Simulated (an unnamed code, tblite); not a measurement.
Spin states of cis-Ni(SCN)2(PH3)2 (C2H6N2NiP2S2), formally d⁸, each relaxed with PBE-D4/def2-SVP in the unnamed code. Electronic energies in the gas phase.

The xTB rows come from tblite. B3LYP takes the VWN-RPA correlation. The name describes the singlet; other states may take another shape.

Singlet geometry (C2 within 0.1 Å):

Cartesian coordinates in Å:
```
Ni 0.2610 -0.2899 -0.1173
S 2.0347 -0.3124 -1.5334
C 2.8380 0.3382 -0.1989
N 3.3865 0.8224 0.7328
S 0.4880 -2.4897 0.3937
C -0.7416 -2.6631 -0.7498
N -1.6251 -2.7727 -1.5312
P -1.1884 -0.2878 1.4666
H -1.9731 0.8805 1.7649
H -0.7065 -0.5599 2.7836
H -2.2361 -1.2536 1.3728
P -0.0692 1.6830 -0.8973
H 1.0335 2.5878 -0.8309
H -1.1028 2.5346 -0.3718
H -0.3990 1.7824 -2.2837
```

Triplet geometry (C2 within 0.1 Å):

```xyz
15

Ni   -0.2192   -0.2090    0.4129
S    -1.6864   -2.3737    0.7653
C    -0.0455   -2.3035    0.6115
N     1.1246   -2.0566    0.4462
S    -0.2882    0.4929    2.9557
C    -1.1963    1.1202    1.7296
N    -1.7364    1.4725    0.7090
P     1.7468    0.9438    0.3183
H     2.5124    0.9679   -0.8930
H     2.7783    0.5019    1.1978
H     1.7921    2.3457    0.6054
P    -0.9967   -0.2299   -1.7316
H    -0.7375   -1.3390   -2.5991
H    -0.6360    0.8174   -2.6410
H    -2.4119   -0.1505   -1.8869
```

Run but left out: HF/STO-3G, B2PLYP/def2-TZVP (singlet: restricted singlet, unstable in another Hartree–Fock run and untested here); HF/def2-SVP, PBE-QIDH/def2-TZVP, MP2/def2-SVP (singlet: restricted singlet, unstable towards broken spin symmetry).

Only these spin states were relaxed. The triplet has other bonds than the singlet, so the gap mixes isomer and spin.

Problem. Estimate which spin state lies lowest at each of these levels, and by how much: GFN1-xTB; GFN2-xTB; PBE-D4/def2-TZVP; r2SCAN-D4/def2-TZVP; B3LYP-D4/def2-TZVP; PBE0-D4/def2-TZVP; r2SCAN0-D4/def2-TZVP; ωB97X-V/def2-TZVP.

Solution. 
```csv
level,triplet − singlet (kcal/mol),lowest of these
GFN1-xTB,39.4,singlet
GFN2-xTB,2.2,singlet
PBE-D4/def2-TZVP,14.5,singlet
r2SCAN-D4/def2-TZVP,4.1,singlet
B3LYP-D4/def2-TZVP,7.2,singlet
PBE0-D4/def2-TZVP,2.9,singlet
r2SCAN0-D4/def2-TZVP,-8.1,triplet
ωB97X-V/def2-TZVP,5.6,singlet
```

Change of the triplet − singlet gap on mixing in exact exchange, in kcal/mol: PBE to PBE0 (25 % exact exchange) -11.6; r2SCAN to r2SCAN0 (25 % exact exchange) -12.2. The xTB methods have no spin-polarisation term.

| state | donor atoms | mean metal–ligand distance (Å) | range (Å) | Mulliken spin on the metal (PBE0) |
| --- | --- | --- | --- | --- |
| singlet | 4 | 2.208 | 2.15–2.27 | 0 |
| triplet | 8 | 2.329 | 2.11–2.64 | 1.34 |

⟨S²⟩ at PBE0-D4/def2-TZVP: singlet 0.00 (pure 0.00), triplet 2.01 (pure 2.00).

Time and hardware: timed runs behind this (inputs of 15 atoms), wall time on Intel Xeon Platinum 8259CL: PBE-D4/def2-TZVP single point in the unnamed code (2 runs), 9.5 to 20 s each on 4 threads; PBE0-D4/def2-TZVP single point in the unnamed code (2 runs), 36 to 72 s each on 4 threads; B3LYP-D4/def2-TZVP single point in the unnamed code (2 runs), 23 to 88 s each on 4 threads; r2SCAN0-D4/def2-TZVP single point in the unnamed code (2 runs), 31 s to 2.4 min each on 4 threads; PBE-D4/def2-SVP relaxation in the unnamed code (2 runs), 76 s to 2.3 min each on 4 threads. The hosts were shared, so the times are rough. The unnamed code was a development build.
